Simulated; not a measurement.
Results of a calculation; reference values are marked as such.
All-electron atom: Tc II in [Kr] 4d5 5s1. Level of theory: Dirac Kohn-Sham, PBE, spin-unpolarised, spherical densities, finite nucleus; open shells fill j = l - 1/2 first; Fermi nuclear charge, rms radius 4.4112 fm (a radial shooting solver on a logarithmic mesh with Libxc functionals).

X-ray form factor f0, the Fourier transform of the density (f0(0) = 42):

sin(theta)/lambda (1/angstrom),f0 (electrons)
0.05,41.239
0.1,39.262
0.15,36.692
0.2,34.013
0.25,31.464
0.3,29.139
0.4,25.247
0.5,22.288
0.6,20.009
0.8,16.467
1,13.466
1.25,10.362
1.5,8.175
2,5.960

The calculation behind this took 0.16 s of wall time on one thread (processor not recorded).
